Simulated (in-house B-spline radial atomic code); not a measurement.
Ionising Es⁶⁺ with different functionals

Computed with an all-electron radial atomic-structure program (B-spline basis): scalar-relativistic (spin-free X2C) Hamiltonian, Fermi nucleus of rms radius 5.85048 fm, spin-polarised at highest spin, spherical fractional occupations for the functionals, and exact exchange of hybrids averaged over the configuration. The ionisation energy is the difference of two self-consistent energies, [Rn] 5f7 → [Rn] 5f6, without Breit or QED terms; ε is the level of the shell that loses the electron (its least bound occupied spin orbital). There is no spin-orbit coupling in this Hamiltonian.

```json
{"method": "PBE0", "rung": "global hybrid", "ΔSCF (eV)": "98.24", "-ε(5f) (eV)": "91.50"}
{"method": "B3LYP", "rung": "global hybrid", "ΔSCF (eV)": "98.06", "-ε(5f) (eV)": "90.73"}
{"method": "TPSSh", "rung": "global hybrid", "ΔSCF (eV)": "98.24", "-ε(5f) (eV)": "89.71"}
{"method": "BHandHLYP", "rung": "global hybrid", "ΔSCF (eV)": "97.88", "-ε(5f) (eV)": "94.17"}
{"method": "r2SCAN0", "rung": "global hybrid", "ΔSCF (eV)": "98.75", "-ε(5f) (eV)": "92.05"}
{"method": "B97-1", "rung": "global hybrid", "ΔSCF (eV)": "98.10", "-ε(5f) (eV)": "90.87"}
{"method": "HSE06", "rung": "range-separated hybrid", "ΔSCF (eV)": "98.22", "-ε(5f) (eV)": "91.07"}
{"method": "wB97X", "rung": "range-separated hybrid", "ΔSCF (eV)": "97.99", "-ε(5f) (eV)": "93.77"}
{"method": "CAM-B3LYP", "rung": "range-separated hybrid", "ΔSCF (eV)": "97.96", "-ε(5f) (eV)": "92.67"}
{"method": "LC-wPBE", "rung": "range-separated hybrid", "ΔSCF (eV)": "98.07", "-ε(5f) (eV)": "93.82"}
```

(1) Among the functionals, which spreads more, the ΔSCF values or the orbital energies?

(2) How do they compare with the NIST value?

Results:

(1) The orbital energies: ΔSCF values span about 0.86 eV and the orbital energies 4.45 eV; here energy differences depend much less on the functional than eigenvalues do.

(2) NIST lists 97 eV ± 2 (tabulated theory, ground level to ground level). Errors run from +0.88 to +1.75 eV; all lie within about twice that uncertainty, so the table can't rank the methods.

Cost: 10 timed runs behind this took 2.3 to 12 s of wall time each (median 3.4 s), on one thread (processor not recorded).
